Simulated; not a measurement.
Reaction (substitution at a C–Sn bond): `C#[C][SnH2][Cl]` + NH₃ → `C#CN` + `[Cl][SnH3]`

Calculated with an electronic-structure code (gas phase, PBE0-D4/def2-TZVP geometries, no zero-point term in ΔE). CCSD(T)/CBS is the MP2 limit (def2-TZVPP, def2-QZVPP) plus CCSD(T) − MP2 in def2-TZVPP, frozen cores. This one scheme is used for every species. DFT in def2-TZVPP. B3LYP here is the variant with VWN-RPA as its local correlation; programs differ in this. HSE06 is defined as in plane-wave codes. Elements past krypton have def2 core potentials. For Sn outer-core shells are correlated without core-valence functions, which leaves a few kJ/mol of doubt a bond. Each species was taken in one conformer, which may not be the lowest.

`C#[C][SnH2][Cl]`:

Cartesian coordinates in Å:
```
C -1.317 -0.681 1.570
C -0.563 -0.259 0.730
Sn 0.741 0.484 -0.696
Cl 0.477 -0.844 -2.588
H -1.987 -1.059 2.310
H 0.301 2.061 -1.139
H 2.348 0.298 -0.186
```

NH₃:

```xyz
4

N    -0.074   -0.223    0.156
H     0.929   -0.172    0.025
H    -0.493   -0.254   -0.765
H    -0.362    0.649    0.584
```

`C#CN`:

Cartesian coordinates in Å:
```
C -1.152 -0.010 0.873
C -0.232 -0.034 0.100
N 0.757 -0.093 -0.808
H -1.962 0.013 1.560
H 1.050 0.799 -1.177
H 1.540 -0.674 -0.548
```

`[Cl][SnH3]`:

Z-matrix (Å, degrees):
```
Sn
Cl 1 2.334
H 1 1.700 2 106.1
H 1 1.700 2 106.1 3 -120.0
H 1 1.700 2 106.1 3 120.0
```

| level | ΔE (kJ/mol) | difference from CCSD(T)/CBS |
| --- | --- | --- |
| LDA (SPW92) | 31.9 | -52.0 |
| PBE-D4 | 52.7 | -31.2 |
| revPBE-D4 | 55.3 | -28.6 |
| BLYP-D4 | 59.4 | -24.5 |
| r2SCAN-D4 | 59.9 | -24.0 |
| B97M-V | 59.3 | -24.6 |
| PBE0-D4 | 55.2 | -28.7 |
| r2SCANh-D4 | 59.8 | -24.1 |
| r2SCAN0-D4 | 59.5 | -24.4 |
| HSE06-D4 | 55.2 | -28.7 |
| BHLYP-D4 | 63.8 | -20.1 |
| CAM-B3LYP-D4 | 57.9 | -26.0 |
| ωB97X-V | 63.2 | -20.7 |
| B2PLYP | 69.4 | -14.5 |
| PBE-QIDH | 67.9 | -16.0 |
| PBE | 50.4 | -33.5 |
| revPBE | 54.8 | -29.1 |
| BLYP | 55.6 | -28.3 |
| r2SCAN | 59.2 | -24.7 |
| PBE0 | 52.9 | -31.0 |
| B3LYP | 56.1 | -27.8 |
| r2SCANh | 59.0 | -24.9 |
| r2SCAN0 | 58.6 | -25.3 |
| HSE06 | 53.0 | -30.9 |
| BHLYP | 59.0 | -24.9 |
| CAM-B3LYP | 55.3 | -28.6 |
| LC-ωPBE | 55.5 | -28.4 |
| RPA@PBE/def2-TZVPP | 84.4 | 0.5 |
| HF/def2-SVP | 45.6 | -38.3 |
| MP2/def2-SVP | 61.4 | -22.5 |
| CCSD/def2-SVP | 56.1 | -27.8 |
| CCSD(T)/def2-SVP | 57.5 | -26.4 |
| HF/def2-TZVPP | 66.0 | -17.9 |
| MP2/def2-TZVPP | 87.9 | 4.0 |
| SCS-MP2/def2-TZVPP | 86.6 | 2.7 |
| CCSD/def2-TZVPP | 80.0 | -3.9 |
| HF/def2-QZVPP | 66.7 | -17.2 |
| MP2/def2-QZVPP | 88.8 | 4.9 |
| SCS-MP2/def2-QZVPP | 87.5 | 3.6 |
| MP2/CBS(def2) | 89.1 | 5.2 |
| CCSD(T)/CBS | 83.9 | 0 |

Largest T1 diagnostic among the species: 0.013.

In def2-TZVPP, CCSD(T) changes the Hartree–Fock value by +16.7 kJ/mol (the triples alone add +2.7 kJ/mol) and MP2 changes it by +21.9 kJ/mol. The D4 term adds +3.8 kJ/mol with B3LYP and +2.2 kJ/mol with PBE0; it sums over pairs of atoms, weighted by their polarisabilities, and B3LYP, whose exchange is more repulsive, gets the larger term.

CCSD(T)/CBS has its own doubt, a few kJ/mol and more with outer-core shells, so smaller differences from it don't rank the levels.

Wall times of runs on species here (4 to 7 atoms): CCSD(T)/def2-SVP single point (4 runs), 0.4 to 9.5 s each on 2 threads; HSE06-D4/def2-TZVPP single point (2 runs), 0.6 to 1.2 s each on 2 threads; B3LYP-D4/def2-TZVPP single point (4 runs), 0.75 to 12 s each on 2 threads; r2SCAN-D4/def2-TZVPP single point (4 runs), 0.95 to 6.5 s each on 2 threads; CCSD(T)/def2-TZVPP single point (4 runs), 1.6 to 5.5 s each on 2 threads, plus one NVIDIA H100 GPU for one of the runs; PBE0-D4/def2-TZVP vibrational analysis (3 runs), 7.5 to 15 s each on 2 threads. The processor was AMD EPYC 7R13 (where recorded). Some hosts and some GPUs were shared with other jobs. The program was a development build.
